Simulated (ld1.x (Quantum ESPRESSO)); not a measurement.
# Reading a pseudo-wave (Pa)

Columns: radius, all-electron u(r) and pseudo u(r) of the 7s shell (level -6.61 eV) of protactinium in the configuration [Rn] 5f2 6d1 7s1.5 7p0; PBEsol, scalar-relativistic, TM semilocal scheme, ld1.x (Quantum ESPRESSO) 7.5.

```csv
r (bohr),all-electron,pseudo
0.210,-0.0964,0.0847
0.420,0.0949,0.1511
0.630,0.1525,0.1866
0.840,-0.0770,0.1905
1.050,-0.2541,0.1747
1.260,-0.2876,0.1556
1.470,-0.2112,0.1458
1.680,-0.0783,0.1536
1.890,0.0706,0.1855
2.100,0.2109,0.2476
2.310,0.3307,0.3354
2.520,0.4257,0.4257
2.730,0.4961,0.4961
2.940,0.5443,0.5443
3.150,0.5733,0.5733
3.360,0.5867,0.5867
3.570,0.5872,0.5872
3.780,0.5776,0.5776
3.990,0.5601,0.5601
4.200,0.5368,0.5368
4.410,0.5092,0.5092
4.620,0.4789,0.4789
4.830,0.4470,0.4470
5.040,0.4145,0.4145
5.250,0.3821,0.3821
5.460,0.3504,0.3504
```

Question: How many radial nodes do the two functions have?

Answer: The all-electron 7s function has n − l − 1 = 6 (the table is too coarse to show those close to the nucleus); the pseudo-wave has 0, since the states of the same l below it are removed with the core.

Question: At about which radius was the pseudo-wave matched?

Answer: 2.65 bohr, where the columns begin to agree (steps of 0.21 bohr).

Question: Is the pseudo-wave norm-conserving?

Answer: Yes: the TM semilocal scheme keeps the norm inside the radius equal to the all-electron one, which fixes the energy derivative of the logarithmic derivative at the level.

Timing: the run behind this took 2.7 s of wall time on one thread (processor not recorded).
